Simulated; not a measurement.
All-electron atom: the technetium ion Tc4+ in [Kr] 4d3 (the NIST ground configuration). Method: scalar-relativistic Kohn-Sham, r2SCAN, spin-unpolarised, spherical densities, finite nucleus; meta-GGA in the generalised Kohn-Sham scheme; Fermi nuclear charge, rms radius 4.4112 fm; computed with a radial shooting solver on a logarithmic mesh with Libxc functionals.

Local quantities along the radius. ELF = 1/(1 + alpha^2) is the electron localisation function; alpha = (tau - tau_W)/tau_unif compares the Pauli kinetic energy density with that of the uniform gas; 4 pi r^2 rho is in e/bohr; -r V(r) is the screened charge that the Kohn-Sham potential presents (atomic units). tau is taken from the large components.

r (bohr)	ELF	alpha	4 pi r^2 rho	-r V(r)
0.002582	0.999	0.02313	4.776	42.54
0.003362	0.999	0.02488	7.373	42.38
0.004378	0.999	0.02772	11.15	42.18
0.005701	0.999	0.03227	16.43	41.92
0.007423	0.998	0.03961	23.40	41.59
0.009666	0.997	0.05198	31.88	41.16
0.01259	0.995	0.07415	41.04	40.61
0.01639	0.986	0.1172	49.18	39.92
0.02134	0.958	0.2088	54.00	39.07
0.02779	0.852	0.4173	53.82	38.03
0.03618	0.573	0.8625	49.64	36.63
0.04712	0.330	1.425	46.31	35.04
0.06135	0.360	1.334	49.88	33.24
0.07989	0.606	0.8058	60.42	31.24
0.104	0.764	0.5550	67.79	28.85
0.1355	0.694	0.6638	61.28	26.18
0.1764	0.372	1.299	46.92	23.13
0.2297	0.326	1.438	43.32	20.07
0.2991	0.650	0.7342	51.18	17.29
0.3894	0.779	0.5329	48.23	14.37
0.5071	0.600	0.8164	29.27	11.79
0.6603	0.196	2.027	14.46	9.508
0.8597	0.451	1.103	12.30	7.971
1.119	0.777	0.5357	11.48	6.639
1.458	0.669	0.7040	6.714	5.668
1.898	0.288	1.571	2.349	4.796
2.472	0.044	4.650	0.5087	4.468
3.218	0.004	16.47	0.06606	4.271
4.191	0.000	86.09	0.004165	4.108

On this mesh the ELF has minima near r = 0.054, 0.20, 0.66 bohr, which separate the shells, and maxima near 0.10 (0.76), 0.39 (0.78), 1.1 (0.78).

Self-consistent cycle (total energy in hartree, residual of the potential): 1: -4271.718638, 1e+01; 2: -4279.421718, 6e+00; 3: -4282.650964, 6e-01; 4: -4282.686227, 3e-01; 5: -4282.698511, 1e-02; 6: -4282.698529, 4e-03; 7: -4282.698549, 3e-04; 8: -4282.698545, 2e-05; 9: -4282.698545, 9e-06; 10: -4282.698544, 6e-06; 11: -4282.698544, 4e-07.

Time and hardware: the calculation behind this took 4.1 s on one thread (processor not recorded).
